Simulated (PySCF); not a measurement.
Finite-field polarisability of Xe+ (xenon, charge +1)

[Kr] 4d10 5s2 5p5, 2P determinant. Calculation: PySCF 2.14, in x2c-TZVPPall with one added diffuse shell each of s, p, d, f type (9s7p5d3f, 76 functions); scalar relativity by spin-free X2C-1e. Frozen: [Kr] 4d10. Energy changes in a uniform field (μhartree):

```tsv
axis	F (au)	HF	MP2	CCSD	CCSD(T)
x	0.0034	-99.201	-100.193	-100.152	-100.282
x	0.0068	-396.860	-400.836	-400.671	-401.193
y	0.0033	-97.762	-99.311	-99.314	-99.545
y	0.0066	-391.135	-397.337	-397.352	-398.278
```

By symmetry the remaining axis equals y.

Question: Derive α along x at CCSD(T) from the two fields.

Answer: With ΔE = −αF²/2 − γF⁴/24, α = −(16 ΔE(F) − ΔE(2F))/(6F²) = 17.35 bohr³.

Question: And the mean polarisability at each level?

Answer: The components xx, yy, zz at CCSD(T) are 17.35, 18.28, 18.28, the third axis being equal by symmetry to one of the two computed. Means: HF 17.69, MP2 17.94, CCSD 17.93, CCSD(T) 17.97 bohr³.
